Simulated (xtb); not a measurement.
C$_{4}$H$_{16}$As$_{2}$Ga$_{2}$, singlet, at the geometry of the source list (GFN-xTB shapes and energies of metal compounds can be far from the true ones). Base run: GFN0-xTB (xtb).

The xtb input:
```
$ xtb mol.xyz --gfn 0 --json

# file mol.xyz
24

Ga     1.20100000     0.83860000     0.12170000
Ga    -1.32240000    -0.94730000    -0.36570000
As    -0.42930000     2.67320000    -0.00500000
H      0.73920000     3.56280000    -0.38800000
H     -0.12980000     2.97890000     1.44630000
C      2.10920000     0.19890000     1.85870000
H      1.70430000    -0.75590000     2.21220000
H      2.00280000     0.92490000     2.67320000
H      3.18000000     0.04880000     1.68250000
C      1.96710000     0.03220000    -1.61560000
H      2.17440000    -1.04250000    -1.52080000
H      2.91060000     0.51420000    -1.90020000
H      1.27270000     0.16280000    -2.45600000
As     0.07340000    -2.95450000    -0.63230000
H     -1.00500000    -3.71430000     0.11350000
H      0.72130000    -2.62490000     0.69410000
C     -1.94040000    -0.24730000     1.47780000
H     -2.56620000    -0.96400000     2.02160000
H     -2.52510000     0.67300000     1.35320000
H     -1.08380000    -0.01050000     2.12400000
C     -2.14680000     0.02100000    -1.98430000
H     -2.60740000    -0.68490000    -2.68650000
H     -1.38460000     0.57710000    -2.54480000
H     -2.91520000     0.73980000    -1.67960000
```

Each row names what was changed in the base input (with any setting that the change needs).

```json
[
 {"change": "base", "ΔE vs base (kJ/mol)": "0.00", "HOMO-LUMO gap (eV)": "3.14"},
 {"change": "etemp = 10000", "ΔE vs base (kJ/mol)": "-140.5", "HOMO-LUMO gap (eV)": "3.14"},
 {"change": "etemp = 3000", "ΔE vs base (kJ/mol)": "-0.34", "HOMO-LUMO gap (eV)": "3.14"},
 {"change": "acc = 30", "ΔE vs base (kJ/mol)": "0.00", "HOMO-LUMO gap (eV)": "3.14"}
]
```
